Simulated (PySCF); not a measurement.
Molecule: SMILES C=[CH][GeH2][CH](C)C, C$_{5}$H$_{12}$Ge.

Bonds (- single, = double, # triple, : aromatic): C1=C2, C2-Ge3, Ge3-C4, C4-C5, C4-C6. C1 carries H7, H8; C2 carries H9; Ge3 carries H10, H11; C4 carries H12; C5 carries H13, H14, H15; C6 carries H16, H17, H18. H8 is cis to Ge3; H7 is trans to Ge3.

Frames of a GFN2-xTB Langevin trajectory at 300 K; GIAO PBE0/pcSseg-1 shieldings in PySCF 2.14.0 with density-fitted response routines, gas phase, non-relativistic; equivalent atoms averaged within each frame.

References, each an isolated molecule treated in the same way: 13C (σref 186.93), 1H (σref 31.72) against TMS; 73Ge (σref 1330.96) against GeMe4. The references are static minima.

How do the shifts (ppm) fluctuate along the trajectory?

Answers


```tsv
time (fs)	C2	C1	C5/C6	C4	Ge3	H9	H7	H8	H10/H11	H13/H14/H15/H16/H17/H18
optimised geometry	139.6	143.4	21.8	22.5	-120	6.57	6.56	6.15	4.14	1.24
250	146.3	144.9	22.5	19.4	-125	7.14	6.66	6.57	4.22	1.05
425	143.7	137.6	23.1	25.0	-133	6.72	6.29	5.66	4.15	1.54
625	137.9	140.4	25.9	16.2	-149	6.87	6.24	5.44	4.20	1.77
800	138.0	138.6	26.2	27.7	-119	6.75	6.56	5.73	4.12	1.75
1000	134.4	137.0	23.9	22.2	-137	7.41	6.66	6.41	4.54	1.49
mean of frames	140.1	139.7	24.3	22.1	-132	6.98	6.48	5.96	4.25	1.52
standard deviation	4.8	3.2	1.6	4.5	11	0.29	0.20	0.50	0.17	0.29
```

5 frames give an uncertainty of the mean of about the standard deviation over 2.2 at best, since frames this close in time may not be independent; classical motion lacks zero-point vibration, and the reference would need the same averaging.

Run times: 6 timed runs behind this (PBE0/pcSseg-1 NMR shielding; inputs of 18 atoms) needed 24 s to 1.8 min of wall time each (median 25 s), on one thread of Arm Neoverse V1 or Intel Xeon at 2.5 GHz. The hosts were shared with other jobs.
